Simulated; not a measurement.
Reactions of CH₇AlGe (`[AlH2][CH2][GeH3]`).

Program: an electronic-structure code. Geometries: PBE0-D4/def2-TZVP. ΔE: electronic, gas phase. CCSD(T)/CBS adds triple-zeta CCSD(T) − MP2 to the extrapolated MP2 energy (def2 sets, frozen cores). This one scheme is used for every species. For Ge outer-core shells are correlated without core-valence functions, which leaves a few kJ/mol of doubt a bond. Scalar relativity is left out up to krypton. Each species was taken in one conformer, which may not be the lowest. Close contacts that the SMILES don't draw, and that count in the energies: Cl···Al 2.53 Å in `[AlH2][CH2]C(Cl)Cl`; H···Al 1.95 Å in `CB[NH][AlH2]`.

Q: Order these by ΔE at CCSD(T)/CBS, lowest first. (Best estimate.)
A. `[AlH2][CH2][GeH3]` + CH₃NH₂ → `CN[CH2][GeH3]` + `[AlH3]`
B. `[AlH2][CH2][GeH3]` + `O[SiH](O)CF` → `O[SiH]([AlH2])CF` + `O[CH2][GeH3]`
C. `[AlH2][CH2][GeH3]` + `NCN` → `NC[NH][AlH2]` + `[CH3][GeH3]`
D. `[AlH2][CH2][GeH3]` + `CC(F)CCl` → `C[CH]([AlH2])CCl` + `F[CH2][GeH3]`
E. `[AlH2][CH2][GeH3]` + `CBN` → `CB[NH][AlH2]` + `[CH3][GeH3]`
F. `[AlH2][CH2][GeH3]` + `CO[SiH2]C` → `C[O][AlH2]` + `C[SiH2][CH2][GeH3]`
G. `[AlH2][CH2][GeH3]` + `N[SiH2]O[SiH3]` → `N[SiH2][O][GeH3]` + `[AlH2][CH2][SiH3]`
H. `[AlH2][CH2][GeH3]` + `ClCC(Cl)Cl` → `[AlH2][CH2]C(Cl)Cl` + `Cl[CH2][GeH3]`

A: C (-91.7 kJ/mol), E (-69.9 kJ/mol), F (-41.7 kJ/mol), H (+1.5 kJ/mol), G (+57.6 kJ/mol), D (+75.1 kJ/mol), A (+89.7 kJ/mol), B (+254.9 kJ/mol).

Largest T1 diagnostic: 0.012, for `C[O][AlH2]`.

Wall times of runs on species here (4 to 14 atoms): PBE0-D4/def2-TZVP relaxation (24 runs), 1.1 to 99 s each on 2 to 4 threads, plus one NVIDIA H100 GPU for one of the runs; PBE0-D4/def2-TZVP vibrational analysis (16 runs), 6 s to 3.2 min each on 2 to 4 threads. They ran on various AMD EPYC, Arm Neoverse and Intel Xeon processors (where recorded). Some hosts and some GPUs were shared, and the program was a development build.
